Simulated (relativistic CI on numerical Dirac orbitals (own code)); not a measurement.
## Forbidden transitions in Og⁹⁵⁺

These numbers are calculated, not measured: Dirac-Coulomb-Breit CI, separate exchange-only KLI orbitals for each configuration, model QED, unscaled Slater integrals (own radial code, finite nucleus).

Configurations in the expansion (outside the closed core [Ne]): 3s²3p⁶3d⁵, 3s²3p⁵3d⁶, 3s²3p⁴3d⁷, 3s3p⁶3d⁶, 3p⁶3d⁷, 3s²3p⁶3d⁴4s, 3s3p⁵3d⁷, 3s²3p⁶3d⁴4p, 3s²3p⁶3d⁴4d, 3s²3p⁵3d⁵4s, 3s²3p⁶3d³4s², 3s²3p⁶3d⁴4f, 3s²3p⁶3d³4s4d, 3s²3p⁶3d³4p², 3s²3p⁶3d⁴5s, 3s3p⁶3d⁴4s². Levels of other configurations are missing.

```tsv
λ vac (nm)	Lower	Upper	Type	A (s⁻¹)	E lower (eV)	E upper (eV)
1.8613	3s²3p⁶3d⁵ ⁴D3/2 [5]	3s²3p⁶3d⁵ ⁴P1/2 [31]	M1	7.54e+08	633.21	1299.34
1.8742	3s²3p⁶3d⁵ ⁴G7/2 [4]	3s²3p⁶3d⁵ ⁴F5/2 [28]	M1	7.20e+08	625.98	1287.50
1.8820	3s²3p⁶3d⁵ ⁴P5/2 [2]	3s²3p⁶3d⁵ ⁴P3/2 [23]	M1	1.03e+09	609.33	1268.13
1.8840	3s²3p⁶3d⁵ ²G9/2 [6]	3s²3p⁶3d⁵ ²G7/2 [30]	M1	5.57e+08	637.86	1295.95
1.8935	3s²3p⁶3d⁵ ²D5/2 [1]	3s²3p⁶3d⁵ ²G7/2 [8]	M1	8.98e+07	0.00	654.80
1.8949	3s²3p⁶3d⁵ ⁴D3/2 [5]	3s²3p⁶3d⁵ ⁴F5/2 [28]	M1	4.65e+08	633.21	1287.50
1.9035	3s²3p⁶3d⁵ ²H11/2 [3]	3s²3p⁶3d⁵ ²H9/2 [25]	M1	5.47e+08	623.07	1274.42
1.9051	3s²3p⁶3d⁵ ⁴D3/2 [5]	3s²3p⁶3d⁵ ²D3/2 [27]	M1	1.86e+08	633.21	1284.01
1.9120	3s²3p⁶3d⁵ ⁴G7/2 [4]	3s²3p⁶3d⁵ ²H9/2 [25]	M1	3.36e+08	625.98	1274.42
1.9131	3s²3p⁶3d⁵ ²D5/2 [7]	3s²3p⁶3d⁵ ²G7/2 [30]	M1	2.43e+08	647.86	1295.95
1.9332	3s²3p⁶3d⁵ ⁴G7/2 [4]	3s²3p⁶3d⁵ ²F5/2 [21]	M1	1.01e+09	625.98	1267.32
1.9338	3s²3p⁶3d⁵ ²G7/2 [8]	3s²3p⁶3d⁵ ²G7/2 [30]	M1	6.16e+08	654.80	1295.95
1.9361	3s²3p⁶3d⁵ ⁴P5/2 [2]	3s²3p⁶3d⁵ ⁴D7/2 [19]	M1	7.96e+08	609.33	1249.70
1.9363	3s²3p⁶3d⁵ ²G9/2 [6]	3s²3p⁶3d⁵ ²G7/2 [26]	M1	5.73e+08	637.86	1278.19
1.9454	3s²3p⁶3d⁵ ²S1/2 [9]	3s²3p⁶3d⁵ ⁴P1/2 [31]	M1	1.22e+09	662.03	1299.34
1.9477	3s²3p⁶3d⁵ ²G9/2 [6]	3s²3p⁶3d⁵ ²H9/2 [25]	M1	1.61e+09	637.86	1274.42
1.9490	3s²3p⁶3d⁵ ²D5/2 [7]	3s²3p⁶3d⁵ ²D3/2 [27]	M1	8.71e+08	647.86	1284.01
1.9527	3s²3p⁶3d⁵ ⁴D3/2 [5]	3s²3p⁶3d⁵ ⁴P3/2 [23]	M1	2.37e+09	633.21	1268.13
1.9551	3s²3p⁶3d⁵ ⁴D3/2 [5]	3s²3p⁶3d⁵ ⁴D1/2 [22]	M1	2.74e+09	633.21	1267.38
1.9553	3s²3p⁶3d⁵ ⁴D3/2 [5]	3s²3p⁶3d⁵ ²F5/2 [21]	M1	3.98e+08	633.21	1267.32
1.9580	3s²3p⁶3d⁵ ²D5/2 [1]	3s²3p⁶3d⁵ ⁴D3/2 [5]	M1	2.55e+09	0.00	633.21
1.9596	3s²3p⁶3d⁵ ²G7/2 [8]	3s²3p⁶3d⁵ ⁴F5/2 [28]	M1	1.17e+09	654.80	1287.50
1.9755	3s²3p⁶3d⁵ ²H11/2 [3]	3s²3p⁶3d⁵ ⁴G9/2 [20]	M1	7.15e+08	623.07	1250.68
1.9790	3s²3p⁶3d⁵ ²H11/2 [3]	3s²3p⁶3d⁵ ²I13/2 [18]	M1	3.93e+08	623.07	1249.57
1.9806	3s²3p⁶3d⁵ ²D5/2 [1]	3s²3p⁶3d⁵ ⁴G7/2 [4]	M1	1.23e+09	0.00	625.98
1.9812	3s²3p⁶3d⁵ ⁴P5/2 [2]	3s²3p⁶3d⁵ ⁶S5/2 [15]	M1	4.79e+09	609.33	1235.13
1.9847	3s²3p⁶3d⁵ ⁴G7/2 [4]	3s²3p⁶3d⁵ ⁴G9/2 [20]	M1	1.17e+09	625.98	1250.68
1.9878	3s²3p⁶3d⁵ ⁴G7/2 [4]	3s²3p⁶3d⁵ ⁴D7/2 [19]	M1	1.13e+09	625.98	1249.70
1.9889	3s²3p⁶3d⁵ ²G7/2 [8]	3s²3p⁶3d⁵ ²G7/2 [26]	M1	3.13e+08	654.80	1278.19
1.9934	3s²3p⁶3d⁵ ²H11/2 [3]	3s²3p⁶3d⁵ ⁴G11/2 [16]	M1	1.82e+09	623.07	1245.05
1.9989	3s²3p⁶3d⁵ ²D5/2 [7]	3s²3p⁶3d⁵ ⁴P3/2 [23]	M1	8.17e+08	647.86	1268.13
2.0010	3s²3p⁶3d⁵ ²G7/2 [8]	3s²3p⁶3d⁵ ²H9/2 [25]	M1	2.81e+08	654.80	1274.42
2.0015	3s²3p⁶3d⁵ ²D5/2 [7]	3s²3p⁶3d⁵ ²F5/2 [21]	M1	9.90e+08	647.86	1267.32
2.0242	3s²3p⁶3d⁵ ²G7/2 [8]	3s²3p⁶3d⁵ ²F5/2 [21]	M1	2.17e+08	654.80	1267.32
2.0264	3s²3p⁶3d⁵ ²G9/2 [6]	3s²3p⁶3d⁵ ⁴D7/2 [19]	M1	6.89e+08	637.86	1249.70
2.0348	3s²3p⁶3d⁵ ²D5/2 [1]	3s²3p⁶3d⁵ ⁴P5/2 [2]	M1	3.10e+09	0.00	609.33
2.0354	3s²3p⁶3d⁵ ⁴G7/2 [4]	3s²3p⁶3d⁵ ⁶S5/2 [15]	M1	3.53e+08	625.98	1235.13
2.0420	3s²3p⁶3d⁵ ²G9/2 [6]	3s²3p⁶3d⁵ ⁴G11/2 [16]	M1	3.06e+08	637.86	1245.05
2.0456	3s²3p⁶3d⁵ ²S1/2 [9]	3s²3p⁶3d⁵ ⁴P3/2 [23]	M1	2.98e+08	662.03	1268.13
2.0481	3s²3p⁶3d⁵ ²S1/2 [9]	3s²3p⁶3d⁵ ⁴D1/2 [22]	M1	8.82e+08	662.03	1267.38
2.0598	3s²3p⁶3d⁵ ⁴D3/2 [5]	3s²3p⁶3d⁵ ⁶S5/2 [15]	M1	1.74e+08	633.21	1235.13
2.0601	3s²3p⁶3d⁵ ²D5/2 [7]	3s²3p⁶3d⁵ ⁴D7/2 [19]	M1	5.02e+08	647.86	1249.70
2.0807	3s²3p⁶3d⁵ ²G7/2 [8]	3s²3p⁶3d⁵ ⁴G9/2 [20]	M1	2.13e+08	654.80	1250.68
2.0945	3s²3p⁶3d⁵ ²D3/2 [10]	3s²3p⁶3d⁵ ⁴F5/2 [28]	M1	8.28e+08	695.56	1287.50
2.1685	3s²3p⁶3d⁵ ²D3/2 [10]	3s²3p⁶3d⁵ ²F5/2 [21]	M1	1.55e+08	695.56	1267.32
```

Terms are leading LS components. Brackets give the number of a level in order of energy, since labels repeat. The list gives strong lines, with weight on those to low levels, among the lowest 200 of 2787 levels, so that lines to higher ones, which can be the strongest, are missing. Levels whose partners in the same complex of configurations lie outside the list can be far off, and so can their lines. Rates are taken at the computed energies, electric ones in the length gauge.

At this charge energies of transitions that change n are usually good to better than 1 %, and those within a shell (Δn = 0) to a few per cent.

Task: From the table, what is the radiative lifetime of 3s²3p⁶3d⁵ ²F5/2?

Result: The listed rates from this level add up to about 2.77e+09 s⁻¹, 99 % of its decay; with all channels τ = 3.59e-10 s.

LS names give the leading component of a level, which can be under half, so a name can repeat, a term be missing and a line seem to break the LS rules.

The calculation behind this took 1.4 s on one thread (processor not recorded).
